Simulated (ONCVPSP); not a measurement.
# Building the ONCV potential for Th (Z = 90) (Wu-Cohen, scalar-relativistic).

ONCVPSP 4.0.1 input, shortened (lines: element, Z, core and valence counts, functional; n l f; lmax; l rc ep ncon nbas qcut; lloc lpopt rc5 dvloc0; l nproj debl; icmod fcfact rcfact), Wu-Cohen, scalar-relativistic:

```
  Th 90.00   14    3  -118130      upf
    1    0    2.00
    2    0    2.00
    2    1    6.00
    3    0    2.00
    3    1    6.00
    3    2   10.00
    4    0    2.00
    4    1    6.00
    4    2   10.00
    4    3   14.00
    5    0    2.00
    5    1    6.00
    5    2   10.00
    6    0    2.00
    6    1    6.00
    6    2    2.00
    7    0    1.50
    3
    0    3.65    0.00    4    8    1.80
    1    2.85    0.00    3    7    4.20
    2    4.00    0.00    4    9    3.30
    3    3.10    0.13    4    9    4.20
    4    5    1.90    0.00
    0    1    3.00
    1    2    2.70
    2    1    2.70
    3    3    0.70
    0    0.00    0.00
```

In the f channel the program set the typed energies aside and used -0.246, 0.454, 1.154 Ha.

All-electron outer shells of the reference configuration (Wu-Cohen, scalar-relativistic, ld1.x):

```json
{"shell": "6p", "level (eV)": "-26.22", "outermost node (bohr)": "0.92", "outermost maximum (bohr)": "1.67"}
{"shell": "7s", "level (eV)": "-6.92", "outermost node (bohr)": "1.81", "outermost maximum (bohr)": "3.45"}
{"shell": "6d", "level (eV)": "-5.80", "outermost node (bohr)": "1.12", "outermost maximum (bohr)": "2.40"}
```

What the tests gave:

```
Cutoffs needed      : 4.4 Ha and 8.6 Ha (the cutoffs (Ha) at which the residual kinetic energy of the hardest occupied pseudo-wave falls to 1 and 0.1 mHa per electron) The cutoffs count occupied waves only; projector 3 of the f channel, the hardest unoccupied one, needs 24 Ha at the loose tolerance.
Ghost test          : ghosts flagged at negative energy: s at -116.0 eV; GHOST(+) flagged for s at 1.63 eV, f at 38.2 eV, f at 222.0 eV, f at 553.1 eV; a true bound ghost makes a file unfit for plane-wave use
Configuration tests : 1 of 4 tests not solved or not reliable
```

Generation and tests took about 6.9 s on one core of a shared server CPU.
